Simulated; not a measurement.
The structure below was handed to an optimiser as a first guess. Zn(Me)2 (intended: SMILES [CH3][Zn][CH3]), positions of Zn1 and C6 exchanged; pre-relaxed with PBE-D3(BJ)/def2-TZVP. The geometry shown is the pre-relaxed one.

```xyz
9

Zn    -0.7421    -0.1330     1.7223
C      0.8308     0.1330    -0.7748
H      1.5197    -0.6641    -0.4570
H      1.2629     1.0849    -0.4314
H      0.8482     0.1517    -1.8773
C     -0.5904    -0.0837    -0.2307
H     -1.0072    -1.0276    -0.6211
H     -1.2630     0.7104    -0.5969
H     -0.8590    -0.1715     3.2670
```
Charge 0, spin multiplicity 1.

Level of theory: frozen-core MP2/def2-TZVP, restricted.

After 5 energy evaluations the energy has fallen by 0.37 kcal/mol and it keeps the bonding that the shown geometry already has, which is not the intended one. The end point (Cs): minimum.

Final geometry:
```xyz
9

Zn    -0.7361    -0.1321     1.7060
C      0.8254     0.1321    -0.7660
H      1.5077    -0.6592    -0.4486
H      1.2526     1.0771    -0.4242
H      0.8417     0.1498    -1.8590
C     -0.5936    -0.0842    -0.2191
H     -1.0011    -1.0182    -0.6206
H     -1.2542     0.7037    -0.5965
H     -0.8424    -0.1689     3.2279
```

Another start of this set ends 13.7 kcal/mol lower at this level (the intended structure, SMILES [CH3][Zn][CH3]; D3d). Frozen core orbitals: 7, fewer than the noble-gas cores hold. Bonds are judged by distance (1.2 times the sum of covalent radii, 1.32 for bridging hydrogen, 1.5 where pieces are held stiffly; atoms across a flat four-ring of two O, N, S or halogen bridges, and doubly bridged s-block atoms, are not joined).
